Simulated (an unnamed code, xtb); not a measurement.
**C6H5FSe: which of two isomers lies lower**

We compare X, `Fc1ccccc1[SeH]`, a singlet, with Y, `Fc1cccc([SeH])c1`, a singlet. Both are isolated molecules in the gas phase, relaxed with PBE-D3(BJ)/def2-SVP; the shapes shown needn't be the lowest conformers.

X (Å):

```xyz
13

C     0.4198    0.2523   -0.8313
C    -0.5366   -0.5993   -0.2713
C    -0.8997   -0.4406    1.0745
C    -0.3000    0.5703    1.8426
C     0.6580    1.4189    1.2699
C     1.0345    1.2732   -0.0804
F     0.7582    0.0854   -2.1286
Se    2.3463    2.4465   -0.8325
H    -0.9824   -1.3782   -0.9068
H    -1.6519   -1.1083    1.5192
H    -0.5783    0.7028    2.8985
H     1.1238    2.2096    1.8781
H     2.2782    1.8221   -2.1748
```

Y (Å):

```csv
atom,x (Å),y (Å),z (Å)
C,-0.8779,-0.3636,0.0560
C,0.2520,-1.1498,-0.1980
C,1.5144,-0.5466,-0.0893
C,1.6433,0.8041,0.2633
C,0.4894,1.5758,0.5144
C,-0.7852,0.9877,0.4102
F,-2.1003,-0.9190,-0.0417
Se,0.7377,3.4168,0.9918
H,0.1288,-2.2063,-0.4728
H,2.4184,-1.1433,-0.2840
H,2.6430,1.2568,0.3430
H,-0.7115,3.7037,1.1296
H,-1.7104,1.5508,0.5967
```

Energies in hartree; the thermal terms are from GFN2-xTB frequencies at re-optimised GFN2-xTB minima (ideal gas, soft modes damped towards free rotors, one conformer each, 298.15 K, 1 atm) and include the zero-point energy:

|  | X | Y |
| --- | --- | --- |
| E, CCSD(T)/def2-SVP | −2730.118144 | −2730.117578 |
| E, MP2/def2-SVP | −2730.035102 | −2730.034390 |
| E, MP2/def2-TZVPP | −2730.973657 | −2730.973461 |
| zero-point energy | 0.086098 | 0.085818 |
| H(298 K) − E | 0.094600 | 0.094335 |
| G(298 K) − E | 0.053136 | 0.052755 |

Task: Correct the CCSD(T) difference for the basis set by the MP2 change, then work out ΔE, ΔE₀, ΔH and ΔG for X → Y in kJ/mol (1 Eh = 2625.50 kJ/mol) and the equilibrium ratio [Y]/[X].

Result: 1. Differences Y − X: CCSD(T) +0.000566, MP2 in the small set +0.000712, MP2 in the large set +0.000196 Eh.
2. ΔE = +0.000566 + (+0.000196 − (+0.000712)) = +0.000050 Eh = +0.13 kJ/mol.
3. ΔE₀ = ΔE + ΔZPE = +0.000050 + (−0.000280) Eh = −0.60 kJ/mol.
4. ΔH = ΔE + (−0.000265) Eh = −0.56 kJ/mol.
5. ΔG = ΔE + (−0.000381) Eh = −0.87 kJ/mol, so ΔS = (ΔH − ΔG)/T = +1.0 J/(mol K).
6. kT = 0.9442 mEh, so K = [Y]/[X] = exp(−ΔG/kT) = exp(+0.35) ≈ 1.4.

The two are too close for this level to say which is favoured. An error of 4 kJ/mol in ΔG would change K by a factor of 5. Mirror images and further conformers aren't counted.

As drawn, both hold the same kinds of bond in the same numbers.

Other levels gave ΔE = +11.5 (GFN2-xTB); +13.3 (HF/STO-3G, GFN2-xTB geometries); +8.4 (r2SCAN-D4/def2-SVP, GFN2-xTB geometries); +2.3 (PBE-D3(BJ)/def2-SVP); −1.4 (HF/def2-SVP); +1.9 (MP2/def2-SVP); +1.5 (CCSD(T)/def2-SVP) kJ/mol. The correlated steps freeze 16 core orbitals; the filled d shell of Se is correlated, in a basis made for valence electrons. Programs: unnamed code, xtb 6.7.1.

Wall times with 13 atoms in the input: unnamed code (10 runs), 0.73 to 83 s each. They ran on 2 threads of Intel Xeon at 2.7 GHz. The hosts were shared, so the times are rough. The unnamed code was a development build.
